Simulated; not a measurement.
Consider the ligand exchange at a Ga–N bond: `[NH2][GaH2]` + `B1CN1` → `[GaH2][N]1BC1` + NH₃.

Gas-phase electronic energies from the program, PBE0-D4/def2-TZVP geometries. CCSD(T)/CBS adds triple-zeta CCSD(T) − MP2 to the extrapolated MP2 energy (def2 sets, frozen cores). This one scheme is used for every species. DFT in def2-TZVPP. B3LYP here is the variant with VWN-RPA as its local correlation; programs differ in this. HSE06 is defined as in plane-wave codes. For Ga outer-core shells are correlated without core-valence functions, which leaves a few kJ/mol of doubt a bond. Scalar relativity is left out up to krypton.

Is it downhill or uphill in electronic energy at CCSD(T)/CBS, and by how much? (Estimate.)

Computed: Downhill: ΔE = -3.6 kcal/mol.

What do these levels give: revPBE-D4, B3LYP-D4, BHLYP-D4, ωB97X-V, ωB97M-V, BLYP, r2SCAN, r2SCANh, r2SCAN0, HSE06, SCS-MP2/def2-QZVPP, MP2/CBS(def2)? (Best estimate.)

Computed: revPBE-D4 -3.9, B3LYP-D4 -3.9, BHLYP-D4 -4.6, ωB97X-V -3.1, ωB97M-V -3.1, BLYP -2.5, r2SCAN -3.2, r2SCANh -3.3, r2SCAN0 -3.3, HSE06 -2.8, SCS-MP2/def2-QZVPP -4.5, MP2/CBS(def2) -4.2 kcal/mol.

Largest T1 diagnostic among the species: 0.014.

The D4 term adds −1.1 kcal/mol with B3LYP and −0.6 kcal/mol with PBE0; it sums over pairs of atoms, weighted by their polarisabilities, and B3LYP, whose exchange is more repulsive, gets the larger term. From BLYP to BHLYP (50 % exact exchange), in def2-TZVPP and without D4, ΔE moves by −0.9 kcal/mol.

Wall-clock times of runs on species here (4 to 9 atoms): revPBE-D4/def2-TZVPP single point (4 runs), 0.35 to 2.9 s each; PBE-D4/def2-TZVPP single point (4 runs), 0.4 to 3.7 s each; PBE0-D4/def2-TZVP relaxation (4 runs), 2.3 to 68 s each; CCSD(T)/def2-QZVPP single point (3 runs), 10 s to 8.6 min each. They ran on 2 to 4 threads of various AMD EPYC, Arm Neoverse and Intel Xeon processors. The hosts were shared, and the program was a development build.
